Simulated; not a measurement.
Consider the isomerisation: `O=C[SiH2][SiH2]F` → `F[C@H]1O[Si@H]1[SiH3]`.

Calculated with an electronic-structure code (gas phase, PBE0-D4/def2-TZVP geometries, no zero-point term in ΔE). CCSD(T)/CBS adds triple-zeta CCSD(T) − MP2 to the extrapolated MP2 energy (def2 sets, frozen cores). Functionals use def2-TZVPP. B3LYP here is the variant with VWN-RPA as its local correlation; programs differ in this. Each species was taken in one conformer, which may not be the lowest.

```
                species  B3LYP-D4 energy (Eh)
     `O=C[SiH2][SiH2]F`            -795.36513
`F[C@H]1O[Si@H]1[SiH3]`            -795.30664
```

(1) Work out ΔE.

Largest T1 diagnostic among the species: 0.016.

Results:

(1) ΔE = (-795.30664) − (-795.36513) = 0.05849 Eh = +153.6 kJ/mol. CCSD(T)/CBS gives +153.6 kJ/mol.

In def2-TZVPP, CCSD(T) changes the Hartree–Fock value by −33.9 kJ/mol (the triples alone add −4.5 kJ/mol) and MP2 changes it by −35.0 kJ/mol. From PBE to PBE0 (25 % exact exchange), in def2-TZVPP and without D4, ΔE moves by +5.1 kJ/mol.

Wall times of runs on species here (10 atoms): PBE0-D4/def2-TZVPP single point (2 runs), 2.8 to 2.9 s each; CCSD(T)/def2-TZVPP single point (2 runs), 2.2 to 2.3 min each. They ran on 4 threads of Arm Neoverse V1 or Arm Neoverse V2. The hosts were shared, so the times are rough. The program was a development build.
